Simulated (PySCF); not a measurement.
## Removal energies of Fr⁻ from EOM-IP-GCCSD

Reference: closed-shell Fr⁻, [Rn] 7s2; one electron is removed. Calculated with PySCF 2.14, two-component X2C-1e with screened spin-orbit coupling, dyall-v3z with one added diffuse shell each of s, p, d, f type (35s31p20d13f, 319 functions); frozen [Xe] 4f14; the 292 highest virtual spinors dropped; of the others 102 kept and the rest restored at second order. No Breit or QED terms. Binding energies in eV.

```
level  Koopmans
6p3/2    12.389
7s1/2     0.244
```

Task: How does correlation move these levels?

Result: 6p3/2: second order 10.983, EOM-CCSD 11.194; 7s1/2: second order 0.654, EOM-CCSD 0.574.

Only part of the computed levels is shown.

Time and hardware: the PySCF run behind this lasted 22 s of wall time on 8 threads of Arm Neoverse V2. The host was shared with other jobs. Work shared with other runs, such as the integrals, isn't counted.
